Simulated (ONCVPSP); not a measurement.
**nobelium (No), ONCV: configuration errors across variants**

ONCVPSP 4.0.1 input, shortened (lines: element, Z, core and valence counts, functional; n l f; lmax; l rc ep ncon nbas qcut; lloc lpopt rc5 dvloc0; l nproj debl; icmod fcfact rcfact), PBE, scalar-relativistic:

```
  No 102.00   14    3        4      upf
    1    0    2.00
    2    0    2.00
    2    1    6.00
    3    0    2.00
    3    1    6.00
    3    2   10.00
    4    0    2.00
    4    1    6.00
    4    2   10.00
    4    3   14.00
    5    0    2.00
    5    1    6.00
    5    2   10.00
    6    0    2.00
    5    3   14.00
    6    1    6.00
    7    0    2.00
    3
    0    2.60    0.00    4    8    2.10
    1    1.65    0.00    3    7    4.70
    2    2.45    0.03    4    7    3.80
    3    1.35    0.00    4    9   13.00
    3    5    1.35    0.00
    0    2    1.40
    1    3    1.40
    2    1    1.80
    3    0    1.80
    0    0.00    0.00
```

In the d channel the program set the typed energies aside and used 0.050 Ha.

All-electron excitation energies from the reference (eV): (1) 5f14 6p6 7s1 6.885; (2) 5f14 6p6 7s0 19.825; (3) 5f13 6p6 7s0 48.537; (4) 5f14 6p6 7s0 7p1 11.617.

5 further variants failed, have other tests or too few solved ones, and are left out.

A true bound ghost makes a file unfit for plane-wave use even where its test errors are small: the radial tests pick states by their node count and pass the ghost by.

Errors AE − PS in meV (a dash: test not solved or not reliable):

| change | (1) | (2) | (3) | (4) | bound ghosts | GHOST(+) flags above zero |
| --- | --- | --- | --- | --- | --- | --- |
| base | -6.4 | -20 | +167 | -20 | s, d | p |
| s: qcut 1.4; p: qcut 3.1; d: qcut 2.5; f: qcut 8.7 | -5.9 | -17 | +130 | -17 | s | p, d |
| s: qcut 1.6; p: qcut 3.5; d: qcut 2.8; f: qcut 9.6 | -6.1 | -18 | +142 | -18 | s | p, d |
| s: qcut 1.8; p: qcut 3.9; d: qcut 3.2; f: qcut 10.8 | -6.3 | -19 | +154 | -19 | s | p, d |
| s: qcut 2; p: qcut 4.4; d: qcut 3.5; f: qcut 12.1 | -6.4 | -20 | +164 | -19 | s, d | p |

Task: Give the same row for: p: qcut 4.8; d: qcut 3.9; f: qcut 13.3.

Result: -6.4, -20, +166, -19; bound ghosts: s, d; GHOST(+) flags above zero: p.

Time and hardware: 5 timed runs behind this took 6.3 to 6.6 s of wall time each (median 6.4 s), on one thread (processor not recorded).
